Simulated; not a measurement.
A nudged elastic band was laid between two geometries of H4OSSi2 (8 atoms, charge 0, multiplicity 1).

Method: RKS CAM-B3LYP-D4/def2-SVP.

```
movable images  : 9
climbing image  : yes
spring          : 5.0 eV/Å²
optimiser       : quadratic models (default)
start path      : IDPP
force threshold : 0.05 eV/Å
iteration limit : 60
end points      : relaxed
```

First end point:

```xyz
8
Properties=species:S:1:pos:R:3
S -2.100 1.381 -0.024
Si -0.029 0.933 0.130
O 0.433 -0.312 1.194
Si 0.966 -0.991 -0.293
H -2.477 0.130 -0.362
H 0.630 2.236 0.376
H 2.432 -1.212 -0.383
H 0.238 -2.223 -0.693
```

Last end point:

```xyz
8
Properties=species:S:1:pos:R:3
S -1.464 1.712 -1.128
Si -0.126 0.883 0.300
O 1.280 0.127 -0.288
Si 0.524 -1.219 0.472
H -1.632 0.567 -1.821
H 0.111 1.966 1.281
H 0.104 -2.288 -0.470
H 1.295 -1.804 1.598
```

Q: Which bonds break or form, and what moves?

A: No bond is made or broken. The dihedral H6–Si2–Si4–O3 goes from 93 to -94°. The two ends are copies of one structure, up to a mirror image or an exchange of like atoms.

Q: What energy profile does the band end with?

A: It converged. The highest image is number 5 of 0 to 10, 1.37 eV above the ends, which have the same energy within 2 meV. A vibrational analysis at the climbing image gives one clearly imaginary mode, 311i cm⁻¹: a first-order saddle point.

| image | path coordinate (Å) | energy (eV) | dihedral H6–Si2–Si4–O3 (°) |
| --- | --- | --- | --- |
| 0 | 0.00 | 0.00 | 93 |
| 1 | 0.56 | 0.04 | 86 |
| 2 | 1.13 | 0.22 | 73 |
| 3 | 1.69 | 0.60 | 53 |
| 4 | 2.25 | 1.09 | 27 |
| 5 | 2.82 | 1.37 | 0 |
| 6 | 3.38 | 1.09 | -28 |
| 7 | 3.95 | 0.60 | -54 |
| 8 | 4.51 | 0.22 | -74 |
| 9 | 5.08 | 0.04 | -86 |
| 10 | 5.65 | 0.00 | -94 |

Q: What is the geometry of the highest image?

A: 
```xyz
8
Properties=species:S:1:pos:R:3
S -1.311 1.873 -1.063
Si -0.143 0.831 0.400
O 0.780 -0.186 1.390
Si 0.585 -1.278 0.059
H -1.370 0.912 -2.007
H -0.175 1.994 1.333
H 1.869 -1.674 -0.583
H -0.142 -2.529 0.415
```

Q: What are the harmonic wavenumbers there?

A: 311i, 191, 353, 381, 431, 451, 594, 635, 653, 765, 783, 918, 1002, 1076, 2225, 2234, 2240, 2727 cm⁻¹.

Run time: 120 s on 2 threads of Arm Neoverse V2, with other jobs on the host, peak memory 0.22 GiB.
